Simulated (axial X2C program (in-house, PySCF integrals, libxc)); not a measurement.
# RgBr: a run with one poor setting

Computed with an in-house relativistic program for diatomic molecules. Two-component (2c) means X2C with spin–orbit coupling and atomic mean-field two-electron Coulomb and Gaunt terms. Basis: Rg dyall-v2z [12s14p11d8f], Br dyall-v2z [7s8p5d] (cores contracted in-house); Gaussian nuclei, density fitting, unrestricted open shells. Masses: Rg 282 u (mass number), Br 78.918 u.

One setting of this run was spoiled on purpose, so its numbers are not properties of RgBr. Level: PBE0, with spin–orbit coupling; state Ω = 0 (closed shell).

```tsv
R (Å)	E − E(lowest point) (eV)	SCF iterations
2.058	1.2019	10
2.152	0.4609	11
2.223	0.1656	11
2.294	0.0272	11
2.365	0.0000	10
2.448	0.0627	11
2.531	0.1912	11
2.637	0.4121	12
2.767	0.7167	12
2.956	1.1551	14
```

Fit: Re 2.351 Å, ωe 267.1 cm⁻¹, residual 2.3 microhartree, De 1.34 eV.

Output at the reference distance:

```
two-component X2C + atomic mean field  PBE0
basis functions 221  fitting functions 1224  grid points 880
iter        total energy     max residual
   1     -48707.419633419     3.69e+00
   2     -48707.438693864     1.32e-03
   3     -48707.438650789     2.41e-03
   4     -48707.438717039     1.56e-04
   5     -48707.438717430     1.24e-04
   6     -48707.438717604     7.97e-05
   7     -48707.438717699     1.49e-05
   8     -48707.438717709     8.34e-06
   9     -48707.438717712     2.06e-06
  10     -48707.438717713     6.11e-07
converged
one-electron -67259.52991347  Coulomb 18545.03745133  exact exchange -196.01522026  xc functional -604.86694989  nuclear repulsion 869.28264881  atomic mean-field constant -61.34673423
```

Which setting was spoiled?
A. too few iterations allowed
B. integration grid too coarse
C. virtual space cut too low
D. density fitting set too sparse
E. an excited determinant was followed

B. Integration grid too coarse: 45 radial and 10 angular points an atom against the usual 100 and 30 (atoms up to Ar take three quarters of the radial points).

Cost: of two timed runs behind this (inputs of 2 atoms), the shorter took 8.5 s of wall time and the longer 41 s, on one thread of Arm Neoverse V1. The hosts were shared with other jobs, which can slow a run.
